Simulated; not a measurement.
Task: Bh XII, 96 electrons, occupied as [Rn] 5f10. Method: scalar-relativistic Kohn-Sham, PBE, spin-unpolarised, spherical densities, point nucleus; computed with a radial shooting solver on a logarithmic mesh with Libxc functionals. Some entries of the table are withheld. Estimate them.

orbital,occ.,eigenvalue (hartree),<r^2> (bohr^2)
1s,2,-6283.840,0.0001632
2s,2,(1),0.002392
2p,6,-970.3513,(2)
3s,2,-337.5899,0.01549
3p,6,-260.6946,0.01808
3d,10,-210.4774,0.01533
4s,2,-98.93266,(3)
4p,6,-74.04363,0.08623
4d,10,-54.90402,0.09294
4f,14,-36.47240,0.08522
5s,2,-29.63217,0.2721
5p,6,-21.42793,0.3584
5d,10,-14.54032,0.4597
6s,2,-10.02158,1.080
5f,10,-8.09773,0.6685
6p,6,-7.61901,1.516
6d,0,-5.51449,2.214
7s,0,-4.82839,3.685

Result: 
(1) 2s eigenvalue (hartree): -1256.988
(2) 2p <r^2> (bohr^2): 0.002397
(3) 4s <r^2> (bohr^2): 0.06951

The calculation behind this took 0.2 s on one thread (processor not recorded).
